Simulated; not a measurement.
Geometry optimisation, UKS PBE/def2-SVP.

Input:

```yaml
crystal:
  periodic: [false, false, false]
  atoms:
    - { symbol: W, position_ang: [0.0, 0.0, 0.0] }
    - { symbol: Cl, position_ang: [0.0, 0.0, 2.64] }
    - { symbol: O, position_ang: [1.94, 0.0, 0.0] }
    - { symbol: H, position_ang: [2.2771, -0.9519, -0.0197] }
    - { symbol: F, position_ang: [0.0, 1.85, 0.0] }
    - { symbol: F, position_ang: [-1.85, 0.0, 0.0] }
    - { symbol: F, position_ang: [0.0, -1.85, 0.0] }
    - { symbol: F, position_ang: [0.0, 0.0, -1.85] }
    - { symbol: F, position_ang: [0.0, 0.0, 4.44] }
magnetization:
  spin_polarized: true
  initial_magnetization: 1
basis:
  gaussian: { orbitals: def2-SVP }
hamiltonian:
  xc: pbe
relax:
  f_tol: 0.15
  max_steps: 25
  restrain:
    - { distance: [1, 8], at: 2.7, k: 30.0 }
    - { distance: [0, 1], at: 2.39, k: 30.0 }
```

Command:

```bash
$ dft run input.yaml --threads 4 --pin off --max-ram 5120MiB --backend cpu --events-out ev --progress --plain --runs-dir out
```

Question: Where does it end, and by what steps?

Answer: It did not converge within its limit. The restraints hold the end off the free minimum; the threshold counts their pulls, which the force column leaves out. Restrained pairs: Cl2–F9 (1.80 → 2.68 Å), W1–Cl2 (2.64 → 2.42 Å). After 24 steps the energy has fallen by 2.323 eV (the restraints' own energy left out); H4 moved furthest, 2.31 Å.

```csv
step,energy less start (eV),largest force component (eV/Å),accepted
0,0.0000,4.049,yes
1,-0.7764,1.238,yes
2,-0.8287,0.669,yes
3,-0.8246,0.808,yes
4,-0.8656,0.494,yes
5,-0.8791,0.613,yes
6,-0.9285,0.623,yes
7,-0.9667,0.373,yes
8,-0.9924,0.384,yes
9,-1.0199,0.410,yes
10,-1.0610,0.434,yes
11,-1.0863,1.096,yes
12,-1.1282,0.473,yes
13,-1.1816,0.485,yes
14,-1.2267,0.510,yes
15,-1.3018,0.530,yes
16,-1.3896,0.558,yes
17,-1.4954,0.590,yes
18,-1.6880,0.857,yes
19,-1.8845,0.777,yes
20,-2.0810,1.009,yes
21,-2.1401,1.770,yes
22,-2.2254,1.957,yes
23,-2.3201,1.185,yes
24,-2.3226,1.483,yes
```

```xyz
9
Properties=species:S:1:pos:R:3
W 0.011 -0.070 -0.156
Cl -0.789 -0.047 2.123
O 1.589 -0.234 0.543
H 1.820 -0.260 2.136
F 0.023 1.804 -0.181
F -1.934 0.128 -0.078
F -0.352 -1.906 -0.269
F 0.301 -0.060 -1.992
F 1.699 -0.306 3.083
```

Run time: 93 s on 4 threads of Intel(R) Xeon(R) CPU @ 2.60GHz (Ice Lake) (shared host), peak memory 0.42 GiB.
